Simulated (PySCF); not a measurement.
How methods differ on the ionisation energy of Rf⁶⁹⁺

Rf⁶⁹⁺ [Ar] 3d10 4s2 4p5 [4p1/2^2 4p3/2^3, M_J = 3/2] → Rf⁷⁰⁺ [Ar] 3d10 4s2 4p4 [4p1/2^2 4p3/2^2, M_J = 2], as a difference of total energies. Calculation: PySCF 2.14, in an uncontracted even-tempered set (15 s from 14 bohr⁻², ratio 2.8; 14 p from 18 bohr⁻², ratio 2.8; 9 d from 32 bohr⁻², ratio 2.8; 4 f from 77 bohr⁻², ratio 3); the two-component X2C-1e Hamiltonian. Correlated levels: [Ne] frozen; the 74 highest virtual spinors dropped. "Screened" scales the spin-orbit matrix elements by Boettger's factors to mimic the two-electron term; Breit and QED terms are absent.

```tsv
method	ionisation energy (eV)
GHF (screened spin-orbit)	5199.8
GMP2 (screened spin-orbit)	5201.3
```

Breit and QED terms and the two-electron picture change are absent.

The labels give the starting determinants; with spin-orbit coupling the two ends relaxed to ⟨J²⟩ = 3.75, ⟨L²⟩ = 2.33, ⟨S²⟩ = 1.09 and ⟨J²⟩ = 6.00, ⟨L²⟩ = 3.59, ⟨S²⟩ = 1.63.

For comparison: 5210 ± 50 eV (theoretical estimate listed by NIST; NIST Atomic Spectra Database, ionization energies).
